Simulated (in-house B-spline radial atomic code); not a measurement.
Orbital energies and mean radii along the 31-electron series, configuration [Ar] 3d10 4s2 4p1. The effective charge is n√(-2ε), a non-relativistic measure. Computed with an all-electron radial atomic-structure program (B-spline basis): Dirac-Hartree-Fock, average of the configuration, finite nuclei.

For ions that NIST doesn't list, the configuration is carried over from the isoelectronic series.

```json
{"ion": "Bk66+", "Z": "97", "energy of 3d5/2 (Eh)": "-300.53", "mean radius of 3d5/2 (bohr)": "0.12762", "energy of 3d3/2 (Eh)": "-309.53", "mean radius of 3d3/2 (bohr)": "0.12238", "effective charge of 3d5/2": "73.549"}
{"ion": "Cf67+", "Z": "98", "energy of 3d5/2 (Eh)": "-308.8", "mean radius of 3d5/2 (bohr)": "0.12604", "energy of 3d3/2 (Eh)": "-318.25", "mean radius of 3d3/2 (bohr)": "0.12074", "effective charge of 3d5/2": "74.555"}
{"ion": "Es68+", "Z": "99", "energy of 3d5/2 (Eh)": "-317.19", "mean radius of 3d5/2 (bohr)": "0.12449", "energy of 3d3/2 (Eh)": "-327.1", "mean radius of 3d3/2 (bohr)": "0.11914", "effective charge of 3d5/2": "75.561"}
{"ion": "Fm69+", "Z": "100", "energy of 3d5/2 (Eh)": "-325.69", "mean radius of 3d5/2 (bohr)": "0.12298", "energy of 3d3/2 (Eh)": "-336.08", "mean radius of 3d3/2 (bohr)": "0.11758", "effective charge of 3d5/2": "76.567"}
{"ion": "Md70+", "Z": "101", "energy of 3d5/2 (Eh)": "-334.31", "mean radius of 3d5/2 (bohr)": "0.1215", "energy of 3d3/2 (Eh)": "-345.19", "mean radius of 3d3/2 (bohr)": "0.11606", "effective charge of 3d5/2": "77.573"}
{"ion": "No71+", "Z": "102", "energy of 3d5/2 (Eh)": "-343.03", "mean radius of 3d5/2 (bohr)": "0.12006", "energy of 3d3/2 (Eh)": "-354.43", "mean radius of 3d3/2 (bohr)": "0.11457", "effective charge of 3d5/2": "78.579"}
{"ion": "Lr72+", "Z": "103", "energy of 3d5/2 (Eh)": "-351.87", "mean radius of 3d5/2 (bohr)": "0.11865", "energy of 3d3/2 (Eh)": "-363.79", "mean radius of 3d3/2 (bohr)": "0.11311", "effective charge of 3d5/2": "79.584"}
{"ion": "Rf73+", "Z": "104", "energy of 3d5/2 (Eh)": "-360.82", "mean radius of 3d5/2 (bohr)": "0.11727", "energy of 3d3/2 (Eh)": "-373.29", "mean radius of 3d3/2 (bohr)": "0.11168", "effective charge of 3d5/2": "80.59"}
{"ion": "Db74+", "Z": "105", "energy of 3d5/2 (Eh)": "-369.88", "mean radius of 3d5/2 (bohr)": "0.11592", "energy of 3d3/2 (Eh)": "-382.92", "mean radius of 3d3/2 (bohr)": "0.11028", "effective charge of 3d5/2": "81.596"}
{"ion": "Sg75+", "Z": "106", "energy of 3d5/2 (Eh)": "?", "mean radius of 3d5/2 (bohr)": "?", "energy of 3d3/2 (Eh)": "?", "mean radius of 3d3/2 (bohr)": "?", "effective charge of 3d5/2": "?"}
{"ion": "Bh76+", "Z": "107", "energy of 3d5/2 (Eh)": "-388.34", "mean radius of 3d5/2 (bohr)": "0.11332", "energy of 3d3/2 (Eh)": "-402.58", "mean radius of 3d3/2 (bohr)": "0.10757", "effective charge of 3d5/2": "83.607"}
{"ion": "Hs77+", "Z": "108", "energy of 3d5/2 (Eh)": "-397.73", "mean radius of 3d5/2 (bohr)": "0.11206", "energy of 3d3/2 (Eh)": "-412.6", "mean radius of 3d3/2 (bohr)": "0.10626", "effective charge of 3d5/2": "84.612"}
{"ion": "Mt78+", "Z": "109", "energy of 3d5/2 (Eh)": "-407.24", "mean radius of 3d5/2 (bohr)": "0.11082", "energy of 3d3/2 (Eh)": "-422.76", "mean radius of 3d3/2 (bohr)": "0.10498", "effective charge of 3d5/2": "85.617"}
{"ion": "Ds79+", "Z": "110", "energy of 3d5/2 (Eh)": "-416.86", "mean radius of 3d5/2 (bohr)": "0.10962", "energy of 3d3/2 (Eh)": "-433.05", "mean radius of 3d3/2 (bohr)": "0.10372", "effective charge of 3d5/2": "86.623"}
{"ion": "Rg80+", "Z": "111", "energy of 3d5/2 (Eh)": "-426.59", "mean radius of 3d5/2 (bohr)": "0.10843", "energy of 3d3/2 (Eh)": "-443.48", "mean radius of 3d3/2 (bohr)": "0.10249", "effective charge of 3d5/2": "87.628"}
{"ion": "Cn81+", "Z": "112", "energy of 3d5/2 (Eh)": "-436.44", "mean radius of 3d5/2 (bohr)": "0.10727", "energy of 3d3/2 (Eh)": "-454.04", "mean radius of 3d3/2 (bohr)": "0.10128", "effective charge of 3d5/2": "88.633"}
{"ion": "Fl83+", "Z": "114", "energy of 3d5/2 (Eh)": "?", "mean radius of 3d5/2 (bohr)": "?", "energy of 3d3/2 (Eh)": "?", "mean radius of 3d3/2 (bohr)": "?", "effective charge of 3d5/2": "?"}
{"ion": "Mc84+", "Z": "115", "energy of 3d5/2 (Eh)": "?", "mean radius of 3d5/2 (bohr)": "?", "energy of 3d3/2 (Eh)": "?", "mean radius of 3d3/2 (bohr)": "?", "effective charge of 3d5/2": "?"}
{"ion": "Lv85+", "Z": "116", "energy of 3d5/2 (Eh)": "-476.92", "mean radius of 3d5/2 (bohr)": "0.10287", "energy of 3d3/2 (Eh)": "-497.64", "mean radius of 3d3/2 (bohr)": "0.096666", "effective charge of 3d5/2": "92.653"}
{"ion": "Ts86+", "Z": "117", "energy of 3d5/2 (Eh)": "-487.33", "mean radius of 3d5/2 (bohr)": "0.10182", "energy of 3d3/2 (Eh)": "-508.88", "mean radius of 3d3/2 (bohr)": "0.095568", "effective charge of 3d5/2": "93.658"}
{"ion": "Og87+", "Z": "118", "energy of 3d5/2 (Eh)": "-497.84", "mean radius of 3d5/2 (bohr)": "0.1008", "energy of 3d3/2 (Eh)": "-520.26", "mean radius of 3d3/2 (bohr)": "0.094489", "effective charge of 3d5/2": "94.663"}
```

Task: Fill in the row of Sg75+.

Result: energy of 3d5/2 (Eh): -379.05; mean radius of 3d5/2 (bohr): 0.11461; energy of 3d3/2 (Eh): -392.68; mean radius of 3d3/2 (bohr): 0.10891; effective charge of 3d5/2: 82.601.

Task: Fill in the row of Fl83+.

Result: energy of 3d5/2 (Eh): -456.46; mean radius of 3d5/2 (bohr): 0.10503; energy of 3d3/2 (Eh): -475.57; mean radius of 3d3/2 (bohr): 0.098927; effective charge of 3d5/2: 90.643.

Task: Fill in the row of Mc84+.

Result: energy of 3d5/2 (Eh): -466.63; mean radius of 3d5/2 (bohr): 0.10394; energy of 3d3/2 (Eh): -486.54; mean radius of 3d3/2 (bohr): 0.097786; effective charge of 3d5/2: 91.648.

Task: How does the screening of 3d5/2 change?

Result: Z less the effective charge goes from 23.45 at Z = 97 to 23.34 at Z = 118.

Timing: 21 timed runs behind this took 0.27 to 1.2 s of wall time each (median 0.63 s), on one thread (processor not recorded).
